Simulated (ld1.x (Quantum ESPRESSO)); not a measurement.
## Pseudopotential generation for Cs: PAW, LDA (PZ), scalar-relativistic.

Cs, PAW, made with ld1.x (Quantum ESPRESSO) 7.5 (LDA (PZ), scalar-relativistic). Core [Kr] 4d10, reference 5s2 5p6 5d0 6s0.5 6p0 (charge +0.5). Waves: 5s (bound): rcut 2.20, rcutus 2.65 bohr; 6s (bound): rcut 2.20, rcutus 2.65 bohr; 5p (bound): rcut 2.80, rcutus 3.40 bohr; 6p (bound, empty): rcut 2.80, rcutus 3.40 bohr; 5d (bound, empty): rcut 2.80, rcutus 3.80 bohr; 5d channel at 1.15 Ry: rcut 2.80, rcutus 3.80 bohr. Local part: all-electron potential smoothed inside 3.55 bohr (lloc = -1). Core correction: Bessel-smoothed model core, default radius (core density twice the valence density). Augmentation charge: BESSEL, radius 2.05 bohr.

(1) Estimate the cutoffs (Ry, on a coarse ladder) from which the occupation-weighted sum of valence levels, in a spherical-Bessel basis at the reference potential, stays within 10 and 1 mRy of its value at 400 Ry.

(2) Does the potential have ghost states?

(3) Is the overlap operator S = 1 + Σ q|β⟩⟨β| positive definite (Bessel basis up to 400 Ry)?

## Answers

(1) 8 Ry and 12 Ry.

(2) No extra level below or beside the all-electron valence levels (s, p, d, f tested).

(3) Yes: its lowest eigenvalue is 0.12 (p channel).

Its largest configuration-test error is +20 meV (5s2 5p5 5d0 6s1 6p0). Test run stopped at test 6 of 9 (negative rho).

Cost: the calculation behind this took 2.1 s of wall time on one thread (processor not recorded).
